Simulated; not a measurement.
Program: an electronic-structure code.

Input file:

```yaml
crystal:
  periodic: [false, false, false]
  atoms:
    - { symbol: Si, position_ang: [-0.874082, 1.395237, 0.038019] }
    - { symbol: "N", position_ang: [0.53216, 0.110111, 0.100336] }
    - { symbol: B, position_ang: [0.457482, -1.202952, 0.845475] }
    - { symbol: C, position_ang: [0.452585, -1.241823, -0.666241] }
    - { symbol: H, position_ang: [-0.777102, 1.957681, -1.34496] }
    - { symbol: H, position_ang: [-0.528897, 2.334844, 1.149218] }
    - { symbol: H, position_ang: [-2.08386, 0.547254, 0.278352] }
    - { symbol: H, position_ang: [1.469141, 0.550663, 0.095928] }
    - { symbol: H, position_ang: [0.463475, -1.586676, 1.974385] }
    - { symbol: H, position_ang: [1.368052, -1.500145, -1.225638] }
    - { symbol: H, position_ang: [-0.478963, -1.364213, -1.244864] }
total_charge: 1
basis:
  gaussian: { orbitals: cc-pVDZ }
hamiltonian:
  xc: pbe
neb:
  order_check: false
  images: 0
  f_tol: 0.05
  max_iterations: 8
  initial_path: idpp
  climbing: false
  final_atoms:
    - { symbol: Si, position_ang: [-0.90264744, 1.3728802, 0.10650432] }
    - { symbol: "N", position_ang: [0.44396461, 0.04209922, 0.32785776] }
    - { symbol: B, position_ang: [0.16471977, -1.42520868, 0.55973253] }
    - { symbol: C, position_ang: [0.75023233, -1.01463355, -0.77272398] }
    - { symbol: H, position_ang: [-2.05467837, 0.56819884, -0.40941592] }
    - { symbol: H, position_ang: [-0.30800574, 2.31338608, -0.89369609] }
    - { symbol: H, position_ang: [-1.07837212, 1.91764173, 1.48821935] }
    - { symbol: H, position_ang: [1.28057654, 0.40537911, 0.81800482] }
    - { symbol: H, position_ang: [-0.24634213, -2.12555725, 1.43278555] }
    - { symbol: H, position_ang: [1.82485069, -1.15283138, -0.98184841] }
    - { symbol: H, position_ang: [0.12569287, -0.90137332, -1.67540993] }
```

Command:

```bash
$ dft run input.yaml --threads 2 --pin off --max-ram 3072MiB --backend cpu --events-out ev --progress --plain --runs-dir out
```

Task: What happens when this is run?

Result: The program refused the input.

```
Error: invalid value for `neb.images`: must be ≥ 1; got 0
```

Cost: the PBE/cc-pVDZ path search behind this (11 atoms in its input) lasted 0.03 s of wall time on 2 threads of Intel Xeon Platinum 8488C (Sapphire Rapids). The host was shared with other jobs. The program was a development build.
